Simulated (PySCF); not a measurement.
Ionisation energy of Rf⁶²⁺ by level of theory

Rf⁶²⁺ [Kr] 4d6 (5D) → Rf⁶³⁺ [Kr] 4d5 (6S), as a difference of total energies. Computed with PySCF 2.14 in an even-tempered Gaussian basis (18 s from 10 bohr⁻², ratio 2.5; 14 p from 13 bohr⁻², ratio 2.5; 8 d from 13 bohr⁻², ratio 2.5; 4 f from 58 bohr⁻², ratio 2.7; 3 g from 87 bohr⁻², ratio 2.7), with the spin-free X2C one-electron Hamiltonian (Gaussian nucleus). The calculations carry no spin-orbit coupling.

```json
{"method": "UHF", "ionisation energy (eV)": "4235.9"}
{"method": "PW91", "ionisation energy (eV)": "4240.6"}
{"method": "BHandHLYP", "ionisation energy (eV)": "4238.8"}
```

Spin-orbit coupling is strong in these open shells (close to jj coupling). The scalar numbers leave it out and a first-order estimate fails, so it can dominate the gap to the real levels.

Breit and QED terms and the two-electron picture change are absent.

For comparison: 4203 ± 15 eV (theoretical estimate listed by NIST; NIST Atomic Spectra Database, ionization energies).
